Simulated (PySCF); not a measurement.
2-bromo-1,1,1,2-tetrafluoroethane, C2HBrF4.
SMILES with atom numbers: `[F:1][C@H:2]([Br:3])[C:4]([F:5])([F:6])[F:7]` (hydrogens: H8 on C2)

Structure used (PBE0-D3(BJ)/def2-TZVP), in Å, numbered top down from 1:
```xyz
8
C2HBrF4 angstrom
F      0.4812    1.6906   -0.1247
C      0.2537    0.5158    0.4933
Br     1.8914   -0.1961    1.2107
C     -0.3724   -0.4553   -0.5104
F      0.4288   -0.7120   -1.5334
F     -0.6860   -1.5992    0.0922
F     -1.4964    0.0845   -0.9863
H     -0.4311    0.6609    1.3289
```

All values: wB97X-D/pcSseg-2 (PySCF, non-relativistic), on one gas-phase PBE0-D3(BJ)/def2-TZVP geometry that isn't relaxed in the solvent. The solvent is an IEF-PCM continuum (cavity from Bondi-type radii × 1.2). The model holds no explicit solvent molecules, cavitation or dispersion. Spin–orbit coupling is left out although an atom past zinc is present.

Gas phase at wB97X-D/pcSseg-2: HOMO -10.78 eV, LUMO 1.05 eV, dipole 1.42 D.

Problem. What does the continuum do to the energy, the frontier levels and the dipole at wB97X-D/pcSseg-2 in chloroform?

Solution. 
```tsv
solvent	ε	E(solvent) − E(gas) (kcal/mol)	polarisation term (kcal/mol)	distortion of the solute (kcal/mol)	HOMO (eV)	LUMO (eV)	dipole (D)
chloroform	4.711	-2.15	-2.37	0.22	-10.64	1.25	1.71
```

The polarisation term is half the interaction of the solute with the surface charges that it induces; the rest is the cost of distorting the solute's density. The sum is the electrostatic part of solvation alone.

Problem. Which radius a makes the point-dipole formula ΔE = −[(ε − 1)/(2ε + 1)]·μ²/a³ give the value in chloroform, with the gas-phase dipole?

Solution. μ = 0.557 au and |ΔE| = 0.00342 Eh give a = 1.68 Å; the farthest nucleus lies 2.25 Å from the centroid of the nuclei, so such a sphere wouldn't even hold the nuclei. The formula assumes a rigid point dipole at the centre of a sphere.

Problem. Give the dipole vector in the frame of the coordinates (D, pointing from negative to positive charge), gas and chloroform.

Solution. Gas (-0.42, 0.18, 1.34), solvent (-0.60, 0.23, 1.59). Its length changes by +21 % and its direction by 3°.

The pairwise dispersion term of wB97X-D wasn't added to the energies; at a given geometry it leaves orbitals and properties as they are.

Cost: of two timed runs behind this (wB97X-D/pcSseg-2 NMR shielding; inputs of 8 atoms), the shorter took 55 s of wall time and the longer 56 s, on one thread of Intel Xeon Platinum 8375C. The hosts were shared, so the times are rough.
